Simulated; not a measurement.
Harmonic frequencies (cm⁻¹) at PBE0-D4/def2-TZVP from the program: 117, 137, 168, 201, 255, 290, 346, 402, 416, 445, 484, 567, 617, 736, 859, 875, 924, 948, 1575, 1613, 1884, 2161, 3616, 3717.

Each molecule was computed in one conformer, which needn't be the lowest.

Which molecule is it?
A. `F[CH]([SiH3])[GaH2]`
B. `N[Si@@H]1[AlH][Si@H]1F`
C. `N=C1N([SiH3])[SiH]1Cl`
D. `C=C=C(C)BCl`

B.

Wall-clock times of runs on species here: PBE0-D4/def2-TZVP vibrational analysis (4 runs), 1.8 to 4.7 min each. They ran on 2 to 4 threads of various Arm Neoverse and Intel Xeon processors (where recorded). Some shared hosts; development build.
